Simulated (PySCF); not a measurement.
CF₂, SMILES F[C]F (connectivity only; charge and spin as stated), neutral, multiplicity 1. Atoms are numbered in the order given.

```xyz
3

F      0.0000    -1.0324     0.1990
C      0.0000     0.0000    -0.5969
F      0.0000     1.0324     0.1990
```

Geometry: B3LYP-D3(BJ)/def2-TZVP. The isomer is the one that the SMILES or the coordinates give; other isomers of the formula were not compared.

All values below come from PySCF with PBE0/def2-TZVPD.

Mulliken values depend strongly on the basis, most of all with diffuse functions as here. Atomic charges (e):

```tsv
atom	Mulliken	meta-Löwdin	IAO
F1	-0.06	-0.17	?
C2	0.12	0.35	?
F3	-0.06	-0.17	?
```

Q: Fill in the missing entries. (The exact figures need the calculation; the answer reports its results.)

A: 
- F1, IAO: -0.19
- C2, IAO: 0.38
- F3, IAO: -0.19
